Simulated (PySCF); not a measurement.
Electron correlation in I⁴⁴⁺ (iodine, charge +44)

[He] 2s2 2p5, 2P determinant. Calculation: PySCF 2.14, in an uncontracted even-tempered set (15 s from 20 bohr⁻², ratio 2.5; 9 p from 26 bohr⁻², ratio 2.5; 5 d from 110 bohr⁻², ratio 2.7; 4 f from 160 bohr⁻², ratio 2.7); the non-relativistic Hamiltonian (point nucleus). Frozen: nothing; 9 electrons correlated; the 10 highest virtual orbitals of each spin left out.

| level | correlation energy (mhartree) |
| --- | --- |
| CCSD | -318.41 |
| (T) | -0.06 |
| CCSD(T) | -318.47 |

Diagnostics: T1 = 4.5e-05, D1 = 0.0001, largest double amplitude 0.005.

Is a single reference adequate?

Yes, within this model without spin-orbit coupling: T1 lies below 0.03 and no double amplitude reaches 0.07.

At this charge a non-relativistic calculation is a model, useful for the Z dependence of the correlation energy.
